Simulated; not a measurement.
Reactions of C2H7BO2 (`COB(C)O`).

Gas-phase electronic energies from the program, PBE0-D4/def2-TZVP geometries. CCSD(T)/CBS is the MP2 limit (def2-TZVPP, def2-QZVPP) plus CCSD(T) − MP2 in def2-TZVPP, frozen cores. This one scheme is used for every species. Functionals use def2-TZVPP. def2 core potentials past Kr. For Br, Ge, Nb, Se outer-core shells are correlated without core-valence functions, which leaves a few kJ/mol of doubt a bond. Scalar relativity is left out up to krypton. Each species was taken in one conformer, which may not be the lowest.

```
                                                                       reaction  CCSD(T)/CBS(def2) (kJ/mol)
                                             `COB(C)O` + HBr → `COB(C)Br` + H₂O                          35
                                `COB(C)O` + `C=C(N)BF` → `C=C(N)B(C)O` + `COBF`                           ?
                        `COB(C)O` + `CN[SiH](O)Br` → `COB(C)Br` + `CN[SiH](O)O`                          29
                                              `COB(C)O` + H₂S → `COB(C)S` + H₂O                           ?
                                `COB(C)O` + `CS[SiH2]O` → `CO[SiH2]SC` + `COBO`                         100
                `COB(C)O` + `[SiH3]OBO[SiH3]` → `CB(O[SiH3])O[SiH3]` + `CB(O)O`                         -83
                                              `COB(C)O` + BH₃ → `BB(C)OC` + H₂O                           ?
`COB(C)O` + `[F][Nb](=[S])([Cl])[Cl]` → `COB(O)Cl` + `[CH3][Nb]([F])(=[S])[Cl]`                          81
                          `COB(C)O` + `OC[S][GeH3]` → `CB(O)SCO` + `C[O][GeH3]`                          85
                                        `COB(C)O` + H₂Se → `CB(O)[SeH]` + CH₃OH                          70
```

Problem. Fill in the missing values. (An estimate is asked.)

Solution. The program gave: `COB(C)O` + `C=C(N)BF` → `C=C(N)B(C)O` + `COBF`: -3.3 kJ/mol; `COB(C)O` + H₂S → `COB(C)S` + H₂O: +53.5 kJ/mol; `COB(C)O` + BH₃ → `BB(C)OC` + H₂O: +151.3 kJ/mol.

Largest T1 diagnostic: 0.023, for `[CH3][Nb]([F])(=[S])[Cl]`.

Wall times of runs on species here (2 to 15 atoms): PBE0-D4/def2-TZVPP single point (28 runs), 0.2 to 12 s each on 2 to 4 threads, plus one NVIDIA H100 GPU for 3 of the runs; PBE0-D4/def2-TZVP vibrational analysis (20 runs), 0.8 s to 5.1 min each on 2 to 4 threads, plus one NVIDIA H100 GPU for one of the runs. They ran on various AMD EPYC and Arm Neoverse processors (where recorded). Some hosts and some GPUs were shared, and the program was a development build.
